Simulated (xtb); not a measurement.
xtb input (GFN2-xTB):

```bash
xtb mol.xyz --gfn 2 --sp --chrg 0 --uhf 0
```
mol.xyz:
```
11

C     -1.92503347     0.36418091    -0.47202797
C     -1.38379164    -0.72944677     0.03694637
O     -0.03921208    -0.96460908     0.25350307
C      0.84193010     0.03781018     0.06587889
C      1.81236476     0.04253387    -0.82716120
F      0.67840658     1.03543236     0.95044517
H     -1.34424318     1.22851203    -0.76065479
H     -2.99572045     0.40350357    -0.60444254
H     -1.94866560    -1.59989701     0.33669110
H      2.52787086     0.84893476    -0.84918366
H      1.89597748    -0.77354101    -1.52625778
```

Output:

```
           -------------------------------------------------
          |                Calculation Setup                |
           -------------------------------------------------

           -------------------------------------------------
          |                 G F N 2 - x T B                 |
           -------------------------------------------------

        Reference                      10.1021/acs.jctc.8b01176
      * Hamiltonian:
        H0-scaling (s, p, d)           1.850000    2.230000    2.230000
        zeta-weighting                 0.500000
      * Dispersion:
        s8                             2.700000
        a1                             0.520000
        a2                             5.000000
        s9                             5.000000
      * Repulsion:
        kExp                           1.500000    1.000000
        rExp                           1.000000
      * Coulomb:
        alpha                          2.000000
        third order                    shell-resolved
        anisotropic                    true
        a3                             3.000000
        a5                             4.000000
        cn-shift                       1.200000
        cn-exp                         4.000000
        max-rad                        5.000000

          ...................................................
          :                      SETUP                      :
          :.................................................:
          :  # basis functions                  29          :
          :  # atomic orbitals                  29          :
          :  # shells                           17          :
          :  # electrons                        34          :
          :  max. iterations                   250          :
          :  Hamiltonian                  GFN2-xTB          :
          :  restarted?                      false          :
          :  GBSA solvation                  false          :
          :  PC potential                    false          :
          :  electronic temp.          300.0000000     K    :
          :  accuracy                    1.0000000          :
          :  -> integral cutoff          0.2500000E+02      :
          :  -> integral neglect         0.1000000E-07      :
          :  -> SCF convergence          0.1000000E-05 Eh   :
          :  -> wf. convergence          0.1000000E-03 e    :
          :  Broyden damping             0.4000000          :
          :  net charge                          0          :
          :  unpaired electrons                  0          :
          ...................................................

 iter      E             dE          RMSdq      gap      omega  full diag
   1    -20.0130679 -0.200131E+02  0.492E+00    5.18       0.0  T
   2    -20.0459527 -0.328849E-01  0.363E+00    4.82       1.0  T
   3    -20.0693713 -0.234186E-01  0.188E+00    4.84       1.0  T
   4    -20.0783864 -0.901513E-02  0.495E-01    4.76       1.0  T
   5    -20.0789707 -0.584296E-03  0.135E-01    4.77       1.0  T
   6    -20.0790750 -0.104229E-03  0.658E-02    4.76       1.0  T
   7    -20.0790873 -0.123187E-04  0.203E-02    4.77       1.5  T
   8    -20.0790876 -0.361031E-06  0.513E-03    4.77       5.9  T
   9    -20.0790877 -0.328337E-07  0.100E-03    4.77      30.2  T
  10    -20.0790877 -0.491973E-09  0.234E-04    4.77     128.9  T

   *** convergence criteria satisfied after 10 iterations ***

         #    Occupation            Energy/Eh            Energy/eV
      -------------------------------------------------------------
         1        2.0000           -0.8335259             -22.6814
       ...           ...                  ...                  ...
        11        2.0000           -0.5130125             -13.9598
        12        2.0000           -0.4990968             -13.5811
        13        2.0000           -0.4890407             -13.3075
        14        2.0000           -0.4824303             -13.1276
        15        2.0000           -0.4614034             -12.5554
        16        2.0000           -0.4263643             -11.6020
        17        2.0000           -0.4052309             -11.0269 (HOMO)
        18                         -0.2299491              -6.2572 (LUMO)
        19                         -0.2074798              -5.6458
        20                          0.0321844               0.8758
        21                          0.0621584               1.6914
        22                          0.1124598               3.0602
       ...                                ...                  ...
        29                          0.6127259              16.6731
      -------------------------------------------------------------
                  HL-Gap            0.1752818 Eh            4.7697 eV
             Fermi-level           -0.3175900 Eh           -8.6421 eV

 SCC (total)                   0 d,  0 h,  0 min,  0.006 sec
 SCC setup                      ...        0 min,  0.000 sec (  1.759%)
 Dispersion                     ...        0 min,  0.000 sec (  0.974%)
 classical contributions        ...        0 min,  0.000 sec (  0.349%)
 integral evaluation            ...        0 min,  0.001 sec ( 14.689%)
 iterations                     ...        0 min,  0.003 sec ( 47.232%)
 molecular gradient             ...        0 min,  0.002 sec ( 32.560%)
 printout                       ...        0 min,  0.000 sec (  2.230%)

         :::::::::::::::::::::::::::::::::::::::::::::::::::::
         ::                     SUMMARY                     ::
         :::::::::::::::::::::::::::::::::::::::::::::::::::::
         :: total energy             -19.851681024092 Eh    ::
         :: gradient norm              0.015476519626 Eh/a0 ::
         :: HOMO-LUMO gap              4.769659835766 eV    ::
         ::.................................................::
         :: SCC energy               -20.079083059586 Eh    ::
         :: -> isotropic ES            0.026721584400 Eh    ::
         :: -> anisotropic ES          0.001867392529 Eh    ::
         :: -> anisotropic XC          0.002642498980 Eh    ::
         :: -> dispersion             -0.005753820369 Eh    ::
         :: repulsion energy           0.227402035494 Eh    ::
         :: add. restraining           0.000000000000 Eh    ::
         :: total charge              -0.000000000000 e     ::
         :::::::::::::::::::::::::::::::::::::::::::::::::::::

           -------------------------------------------------
          |                Property Printout                |
           -------------------------------------------------

    * Orbital Energies and Occupations

         #    Occupation            Energy/Eh            Energy/eV
      -------------------------------------------------------------
         1        2.0000           -0.8335259             -22.6814
       ...           ...                  ...                  ...
         5        2.0000           -0.6256745             -17.0255
         6        2.0000           -0.5943939             -16.1743
         7        2.0000           -0.5824086             -15.8481
         8        2.0000           -0.5497037             -14.9582
         9        2.0000           -0.5465569             -14.8726
        10        2.0000           -0.5285412             -14.3823
        11        2.0000           -0.5130125             -13.9598
        12        2.0000           -0.4990968             -13.5811
        13        2.0000           -0.4890407             -13.3075
        14        2.0000           -0.4824303             -13.1276
        15        2.0000           -0.4614034             -12.5554
        16        2.0000           -0.4263643             -11.6020
        17        2.0000           -0.4052309             -11.0269 (HOMO)
        18                         -0.2299491              -6.2572 (LUMO)
        19                         -0.2074798              -5.6458
        20                          0.0321844               0.8758
        21                          0.0621584               1.6914
        22                          0.1124598               3.0602
        23                          0.1298364               3.5330
        24                          0.1706219               4.6429
        25                          0.2204325               5.9983
        26                          0.3898414              10.6081
        27                          0.4075114              11.0889
        28                          0.5902527              16.0616
        29                          0.6127259              16.6731
      -------------------------------------------------------------
                  HL-Gap            0.1752818 Eh            4.7697 eV
             Fermi-level           -0.3175900 Eh           -8.6421 eV

     #   Z          covCN         q      C6AA      α(0)
     1   6 C        2.832    -0.120    31.045     9.131
     2   6 C        2.788     0.104    25.694     8.303
     3   8 O        1.707    -0.248    18.104     5.745
     4   6 C        2.648     0.299    21.921     7.660
     5   6 C        2.836    -0.144    31.698     9.226
     6   9 F        0.787    -0.219    11.433     3.994
     7   1 H        0.926     0.057     2.239     2.340
     8   1 H        0.926     0.053     2.283     2.363
     9   1 H        0.926     0.062     2.178     2.308
    10   1 H        0.926     0.079     1.987     2.205
    11   1 H        0.926     0.078     2.002     2.213

 Mol. C6AA /au·bohr⁶  :       1276.867555
 Mol. C8AA /au·bohr⁸  :      29067.279354
 Mol. α(0) /au        :         55.486302

Wiberg/Mayer (AO) data.
largest (>0.10) Wiberg bond orders for each atom

 ---------------------------------------------------------------------------
     #   Z sym  total        # sym  WBO       # sym  WBO       # sym  WBO
 ---------------------------------------------------------------------------
     1   6 C    3.984 --     2 C    1.910     8 H    0.974     7 H    0.971
                             3 O    0.108
     2   6 C    3.917 --     1 C    1.910     3 O    1.004     9 H    0.957
     3   8 O    2.297 --     4 C    1.044     2 C    1.004     1 C    0.108
     4   6 C    3.866 --     5 C    1.839     3 O    1.044     6 F    0.949
     5   6 C    3.976 --     4 C    1.839    11 H    0.971    10 H    0.971
     6   9 F    1.105 --     4 C    0.949
     7   1 H    0.997 --     1 C    0.971
     8   1 H    0.997 --     1 C    0.974
     9   1 H    0.996 --     2 C    0.957
    10   1 H    0.994 --     5 C    0.971
    11   1 H    0.994 --     5 C    0.971
 ---------------------------------------------------------------------------

Topologies differ in total number of bonds
Writing topology from bond orders to xtbtopo.mol

molecular dipole:
                 x           y           z       tot (Debye)
 q only:       -0.128      -0.194      -0.589
   full:       -0.127      -0.187      -0.605       1.642
molecular quadrupole (traceless):
                xx          xy          yy          xz          yz          zz
 q only:        3.724       0.616      -1.942      -1.617      -1.048      -1.783
  q+dip:        3.898       1.072      -1.545      -2.214      -2.077      -2.353
   full:        3.847       0.838      -1.959      -1.689      -1.670      -1.888

           -------------------------------------------------
          | TOTAL ENERGY              -19.851681024092 Eh   |
          | GRADIENT NORM               0.015476519626 Eh/α |
          | HOMO-LUMO GAP               4.769659835766 eV   |
           -------------------------------------------------

------------------------------------------------------------------------
------------------------------------------------------------------------
Note: The following floating-point exceptions are signalling: IEEE_UNDERFLOW_FLAG IEEE_DENORMAL
normal termination of xtb
 total:
 SCF:
```
